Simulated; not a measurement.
Reactions of CH6FGeNO, SMILES `[NH2][GeH]([OH])[CH2]F`.

Program: an electronic-structure code. Geometries: PBE0-D4/def2-TZVP. ΔE: electronic, gas phase. CBS: MP2 limit from def2 TZ/QZ plus the TZ coupled-cluster correction, frozen cores. This one scheme is used for every species. Functionals use def2-TZVPP. B3LYP here is the variant with VWN-RPA as its local correlation; programs differ in this. Elements past krypton have def2 core potentials. For Br, Ge, In, Sn outer-core shells are correlated without core-valence functions, which leaves a few kJ/mol of doubt a bond. Scalar relativity is left out up to krypton. One conformer a species, not always the lowest.

```
                                                                                       reaction  CCSD(T)/CBS(def2) (kJ/mol)
                                                  `[NH2][GeH]([OH])[CH2]F` → `N[C](O)(F)[GeH3]`                           ?
          `[NH2][GeH]([OH])[CH2]F` + `F[SiH2][SnH3]` → `[NH2][GeH]([OH])[F]` + `FC[SiH2][SnH3]`                          30
                                  `[NH2][GeH]([OH])[CH2]F` + H₂ → `[CH3][GeH]([NH2])[OH]` + H–F                           ?
             `[NH2][GeH]([OH])[CH2]F` + `BB([SiH3])S` → `[OH][GeH]([SH])[CH2]F` + `BB(N)[SiH3]`                         -61
`[NH2][GeH]([OH])[CH2]F` + `[OH][In]([F])[Br]` → `[OH][GeH]([OH])[CH2]F` + `[NH2][In]([F])[Br]`                         -16
            `[NH2][GeH]([OH])[CH2]F` + `F[SiH2][AlH2]` → `FC[SiH](F)[AlH2]` + `[NH2][GeH2][OH]`                           4
                                 `[NH2][GeH]([OH])[CH2]F` + H₂O → `[OH][GeH]([OH])[CH2]F` + NH₃                         -23
                                         `[NH2][GeH]([OH])[CH2]F` → `[CH3][Ge]([NH2])([OH])[F]`                        -209
```

Task: Fill in the missing values. (An estimate is asked.)

Result: The calculation gave: `[NH2][GeH]([OH])[CH2]F` → `N[C](O)(F)[GeH3]`: +130.9 kJ/mol; `[NH2][GeH]([OH])[CH2]F` + H₂ → `[CH3][GeH]([NH2])[OH]` + H–F: -141.4 kJ/mol.

Largest T1 diagnostic: 0.016, for `BB([SiH3])S`.

Wall-clock times of runs on species here (2 to 11 atoms): PBE0-D4/def2-TZVPP single point (20 runs), 0.05 to 4.4 s each; PBE0-D4/def2-TZVP relaxation (20 runs), 0.15 s to 5.1 min each; PBE0-D4/def2-TZVP vibrational analysis (15 runs), 0.15 s to 3.1 min each; CCSD(T)/def2-TZVPP single point (20 runs), 0.1 s to 5.6 min each. They ran on 2 to 4 threads of various AMD EPYC, Arm Neoverse and Intel Xeon processors (where recorded). Some hosts were shared, and the program was a development build.
